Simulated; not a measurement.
Reactions of C₃H₇BSi, SMILES `BC([SiH3])C#C`.

Computed with an electronic-structure code on PBE0-D4/def2-TZVP structures; ΔE is electronic, products minus reactants. CCSD(T)/CBS is the MP2 limit (def2-TZVPP, def2-QZVPP) plus CCSD(T) − MP2 in def2-TZVPP, frozen cores. This one scheme is used for every species. For Ge outer-core shells are correlated without core-valence functions, which leaves a few kJ/mol of doubt a bond. Scalar relativity is left out up to krypton. One conformer a species, not always the lowest.

```
                                                                      reaction  CCSD(T)/CBS(def2) (kcal/mol)
                           `BC([SiH3])C#C` + SiH₄ → `C#CC([SiH3])[SiH3]` + BH₃                           5.3
                       `BC([SiH3])C#C` + `OC(F)Cl` → `BOC(F)Cl` + `C#CC[SiH3]`                             ?
           `BC([SiH3])C#C` + `O=C[SiH](O)Cl` → `O=C[SiH](Cl)O[SiH3]` + `BCC#C`                         -21.0
             `BC([SiH3])C#C` + `S[CH2][GeH3]` → `BS[CH2][GeH3]` + `C#CC[SiH3]`                         -21.1
                                               `BC([SiH3])C#C` → `C#CB[SiH2]C`                         -10.2
                       `BC([SiH3])C#C` + `[SiH3]S` → `[SiH3][SiH2]S` + `BCC#C`                           3.3
             `BC([SiH3])C#C` + `[SiH3]C1CO1` → `BC1CO1` + `C#CC([SiH3])[SiH3]`                             ?
                                              `BC([SiH3])C#C` → `B[SiH]1CC1=C`                          11.9
`BC([SiH3])C#C` + `[CH3][Al]([OH])[OH]` → `[CH3][Al]([OH])[O][SiH3]` + `BCC#C`                             ?
                                `BC([SiH3])C#C` + HCl → `BC([SiH3])Cl` + `C#C`                          13.0
```

Problem. Fill in the missing values. (An estimate is asked.)

Solution. Computed: `BC([SiH3])C#C` + `OC(F)Cl` → `BOC(F)Cl` + `C#CC[SiH3]`: -25.0 kcal/mol; `BC([SiH3])C#C` + `[SiH3]C1CO1` → `BC1CO1` + `C#CC([SiH3])[SiH3]`: -1.8 kcal/mol; `BC([SiH3])C#C` + `[CH3][Al]([OH])[OH]` → `[CH3][Al]([OH])[O][SiH3]` + `BCC#C`: -22.7 kcal/mol.

Largest T1 diagnostic: 0.016, for `B[SiH]1CC1=C`.

Wall-clock times of runs on species here (2 to 13 atoms): PBE0-D4/def2-TZVPP single point (23 runs), 0.2 to 7.5 s each on 2 to 4 threads; CCSD(T)/def2-QZVPP single point (4 runs), 0.95 to 12 s each on 2 threads; MP2/def2-QZVPP single point (19 runs), 5.5 to 49 s each on 2 to 4 threads; PBE0-D4/def2-TZVP relaxation (23 runs), 0.65 to 69 s each on 2 to 4 threads; CCSD(T)/def2-TZVPP single point (23 runs), 0.25 s to 4 min each on 2 to 4 threads; PBE0-D4/def2-TZVP vibrational analysis (18 runs), 1.5 s to 4.4 min each on 2 to 4 threads. They ran on various AMD EPYC, Arm Neoverse and Intel Xeon processors (where recorded). Some hosts were shared, and the program was a development build.
